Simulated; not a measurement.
Reactions of `CCOBO`.

Program: an electronic-structure code. Geometries: PBE0-D4/def2-TZVP. ΔE: electronic, gas phase. CCSD(T)/CBS adds triple-zeta CCSD(T) − MP2 to the extrapolated MP2 energy (def2 sets, frozen cores). This one scheme is used for every species. DFT in def2-TZVPP. def2 core potentials past Kr. For Ge, Se, Sn outer-core shells are correlated without core-valence functions, which leaves a few kJ/mol of doubt a bond. Scalar relativity is left out up to krypton. Each species was taken in one conformer, which may not be the lowest.

```tsv
reaction	PBE-D4 (kJ/mol)	B2PLYP (kJ/mol)
`CCOBO` + `OBF` → `OBOBF` + ethanol	34	33
`CCOBO` + H–F → `OBOCF` + CH₄	10	8
`CCOBO` → `BOCCO`	223	228
`CCOBO` → `BCOCO`	370	384
`CCOBO` + `[OH][SnH3]` → `OB[O][SnH3]` + ethanol	-9	-10
`CCOBO` + H₂S → `CCOBS` + H₂O	54	65
`CCOBO` + `[CH3][GeH]([Cl])[SeH]` → `CCOBCl` + `[CH3][GeH]([OH])[SeH]`	83	84
`CCOBO` + H₂ → `BOCC` + H₂O	117	116
`CCOBO` + `[OH][Sn]([F])([F])[SiH3]` → `CCOB(O)O` + `[F][SnH]([F])[SiH3]`	-79	-80
`CCOBO` + H₂O → `OBOCO` + CH₄	14	14
```

Give the CCSD(T)/CBS values in the same order. (Estimate.)

The calculation gave: 31, 21, 226, 383, -13, 58, 83, 112, -79, 24 kJ/mol.

Largest T1 diagnostic: 0.015, for `[OH][Sn]([F])([F])[SiH3]`.

Wall-clock times of runs on species here: PBE0-D4/def2-TZVP vibrational analysis (15 runs), 0.15 s to 4.3 min each. They ran on 2 to 4 threads of various Arm Neoverse and Intel Xeon processors (where recorded). Some shared hosts; development build.
